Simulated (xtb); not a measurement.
xtb input (GFN2-xTB):

```bash
xtb mol.xyz --gfn 2 --ohess tight --chrg 0 --uhf 1
```
mol.xyz:
```
9

C      1.27971264     0.22984319     0.08951805
C     -0.18633120     0.30977597     0.21740738
C     -1.31604970     0.82883298     0.50939790
C     -1.39749736    -0.38037330    -0.17100951
H      1.61553810    -0.71443325     0.58299371
H      1.58042525     0.19454334    -1.01246143
H      1.74179228     1.08379555     0.56503984
H     -1.65397155    -1.24193985     0.41845004
H     -1.72111449    -0.38288477    -1.18521237
```

Output:

```
-----------------------------------------------------------
     |                   =====================                   |
     |                           x T B                           |
     |                   =====================                   |
     |                         S. Grimme                         |
     |          Mulliken Center for Theoretical Chemistry        |
     |                    University of Bonn                     |
      -----------------------------------------------------------

   xtb is free software: you can redistribute it and/or modify it under
   the terms of the GNU Lesser General Public License as published by
   the Free Software Foundation, either version 3 of the License, or
   (at your option) any later version.

   xtb is distributed in the hope that it will be useful,
   but WITHOUT ANY WARRANTY; without even the implied warranty of
   MERCHANTABILITY or FITNESS FOR A PARTICULAR PURPOSE.  See the
   GNU Lesser General Public License for more details.

   Cite this work as:
   * C. Bannwarth, E. Caldeweyher, S. Ehlert, A. Hansen, P. Pracht,
     J. Seibert, S. Spicher, S. Grimme, WIREs Comput. Mol. Sci., 2020, 11,
     e01493. DOI: 10.1002/wcms.1493

   for GFN2-xTB:
   * C. Bannwarth, S. Ehlert and S. Grimme., J. Chem. Theory Comput., 2019,
     15, 1652-1671. DOI: 10.1021/acs.jctc.8b01176
   for GFN1-xTB:
   * S. Grimme, C. Bannwarth, P. Shushkov, J. Chem. Theory Comput., 2017,
     13, 1989-2009. DOI: 10.1021/acs.jctc.7b00118
   for GFN0-xTB:
   * P. Pracht, E. Caldeweyher, S. Ehlert, S. Grimme, ChemRxiv, 2019, preprint.
     DOI: 10.26434/chemrxiv.8326202.v1
   for GFN-FF:
   * S. Spicher and S. Grimme, Angew. Chem. Int. Ed., 2020, 59, 15665-15673.
     DOI: 10.1002/anie.202004239

   for ALPB and GBSA implicit solvation:
   * S. Ehlert, M. Stahn, S. Spicher, S. Grimme, J. Chem. Theory Comput.,
     2021, 17, 4250-4261. DOI: 10.1021/acs.jctc.1c00471

   for ddCOSMO and CPCM-X implicit solvation:
   * M. Stahn, S. Ehlert, S. Grimme, J. Phys. Chem. A,
     2023, XX, XXXX-XXXX. DOI: 10.1021/acs.jpca.3c04382

   for DFT-D4:
   * E. Caldeweyher, C. Bannwarth and S. Grimme, J. Chem. Phys., 2017,
     147, 034112. DOI: 10.1063/1.4993215
   * E. Caldeweyher, S. Ehlert, A. Hansen, H. Neugebauer, S. Spicher,
     C. Bannwarth and S. Grimme, J. Chem. Phys., 2019, 150, 154122.
     DOI: 10.1063/1.5090222
   * E. Caldeweyher, J.-M. Mewes, S. Ehlert and S. Grimme, Phys. Chem. Chem. Phys.
     2020, 22, 8499-8512. DOI: 10.1039/D0CP00502A

   for sTDA-xTB:
   * S. Grimme and C. Bannwarth, J. Chem. Phys., 2016, 145, 054103.
     DOI: 10.1063/1.4959605

   in the mass-spec context:
   * V. Asgeirsson, C. Bauer and S. Grimme, Chem. Sci., 2017, 8, 4879.
[...]
     #   Z          #   Z                                           value/Å
     1   6 C        2   6 C                                       1.4572823 (max)
     2   6 C        3   6 C                                       1.2853565
     1   6 C        5   1 H                                       1.0913687
Molecule has the following symmetry elements: (sigma)
It seems to be the Cs point group
     1   6 C        6   1 H                                       1.0913632
     1   6 C        7   1 H                                       1.0893230
     4   6 C        8   1 H                                       1.0840477
     4   6 C        9   1 H                                       1.0840363 (min)

 * 2 distinct bonds (by element types)

   Z      Z             #   av. dist./Å        max./Å        min./Å
   1 H    6 C           5     1.0880278     1.0913687     1.0840363
   6 C    6 C           2     1.3713194     1.4572823     1.2853565

           -------------------------------------------------
          |               Frequency Printout                |
           -------------------------------------------------
 projected vibrational frequencies (cm⁻¹)
eigval :       -0.00    -0.00     0.00     0.00     0.00     0.00
eigval :       98.36   291.22   296.56   652.88   694.78   955.44
eigval :      984.90   994.57  1030.21  1039.29  1143.87  1383.91
eigval :     1451.44  1454.87  1459.82  1941.26  2979.75  2989.86
eigval :     3010.94  3015.15  3019.12
 reduced masses (amu)
   1: 10.01   2:  9.30   3: 10.95   4:  9.36   5: 10.98   6:  9.19   7:  2.19   8:  8.76
   9:  9.38  10: 10.72  11:  2.10  12:  3.39  13:  8.55  14:  3.41  15:  6.72  16:  4.13
  17: 11.09  18:  3.28  19:  1.54  20:  1.56  21:  2.07  22: 11.92  23:  1.94  24:  1.54
  25:  2.10  26:  1.61  27:  1.43
 IR intensities (km·mol⁻¹)
   1:  1.60   2:  1.69   3:  0.35   4:  1.86   5:  1.96   6:  0.38   7:  0.89   8:  2.74
   9:  0.06  10:  8.20  11:  5.52  12: 25.91  13: 18.21  14: 12.82  15:  9.44  16:  0.13
  17:  0.86  18:  5.51  19:  7.89  20:  6.91  21:  8.22  22: 39.67  23: 18.32  24: 13.41
  25: 61.39  26:  2.33  27: 59.19
 Raman intensities (Ä⁴*amu⁻¹)
   1:  0.00   2:  0.00   3:  0.00   4:  0.00   5:  0.00   6:  0.00   7:  0.00   8:  0.00
   9:  0.00  10:  0.00  11:  0.00  12:  0.00  13:  0.00  14:  0.00  15:  0.00  16:  0.00
  17:  0.00  18:  0.00  19:  0.00  20:  0.00  21:  0.00  22:  0.00  23:  0.00  24:  0.00
  25:  0.00  26:  0.00  27:  0.00
 output can be read by thermo (or use thermo option).
 writing <g98.out> molden fake output.
 recommended (thermochemical) frequency scaling factor: 1.0
           -------------------------------------------------
          |             Thermodynamic Functions             |
           -------------------------------------------------

cs  symmetry found (for desy threshold:  0.10E+00) used in thermo

          ...................................................
          :                      SETUP                      :
          :.................................................:
          :  # frequencies                          21      :
          :  # imaginary freq.                       0      :
          :  linear?                             false      :
          :  only rotor calc.                    false      :
          :  symmetry                               cs      :
          :  rotational number                       1      :
          :  scaling factor                  1.0000000      :
          :  rotor cutoff                   50.0000000 cm⁻¹ :
          :  imag. cutoff                  -20.0000000 cm⁻¹ :
          :.................................................:

    mode    ω/cm⁻¹     T·S(HO)/kcal·mol⁻¹    T·S(FR)/kcal·mol⁻¹   T·S(vib)
   ------------------------------------------------------------------------
       1     98.36    -1.03954 ( 93.74%)    -0.85533 (  6.26%)    -1.02801
       2    291.22    -0.43734 ( 99.91%)    -0.53429 (  0.09%)    -0.43742
       3    296.56    -0.42821 ( 99.92%)    -0.52891 (  0.08%)    -0.42829
   ------------------------------------------------------------------------

   temp. (K)  partition function   enthalpy   heat capacity  entropy
                                   cal/mol     cal/K/mol   cal/K/mol   J/K/mol
 298.15  VIB   5.24                 1301.239      9.543      7.617
         ROT  0.299E+05              888.752      2.981     23.459
         INT  0.156E+06             2189.991     12.524     31.075
Note: The following floating-point exceptions are signalling: IEEE_UNDERFLOW_FLAG IEEE_DENORMAL
normal termination of xtb
         TR   0.374E+27             1481.254      4.968     37.813
         TOT                        3671.2452    17.4921    68.8884   288.2290

       T/K    H(0)-H(T)+PV         H(T)/Eh          T*S/Eh         G(T)/Eh
   ------------------------------------------------------------------------
    298.15    0.585050E-02    0.762190E-01    0.327311E-01    0.434879E-01
   ------------------------------------------------------------------------

         :::::::::::::::::::::::::::::::::::::::::::::::::::::
         ::                  THERMODYNAMIC                  ::
         :::::::::::::::::::::::::::::::::::::::::::::::::::::
         :: total free energy         -10.871685203337 Eh   ::
         ::.................................................::
         :: total energy              -10.915173098340 Eh   ::
         :: zero point energy           0.070368488427 Eh   ::
         :: G(RRHO) w/o ZPVE           -0.026880593425 Eh   ::
         :: G(RRHO) contrib.            0.043487895002 Eh   ::
         :::::::::::::::::::::::::::::::::::::::::::::::::::::

optimized geometry written to: xtbopt.xyz

           -------------------------------------------------
          | TOTAL ENERGY              -10.915173098340 Eh   |
          | TOTAL ENTHALPY            -10.838954108332 Eh   |
          | TOTAL FREE ENERGY         -10.871685203337 Eh   |
          | GRADIENT NORM               0.000346899296 Eh/α |
          | HOMO-LUMO GAP               4.075642835421 eV   |
           -------------------------------------------------

------------------------------------------------------------------------
------------------------------------------------------------------------
 total:
 SCF:
 ANC optimizer:
 analytical hessian:
```
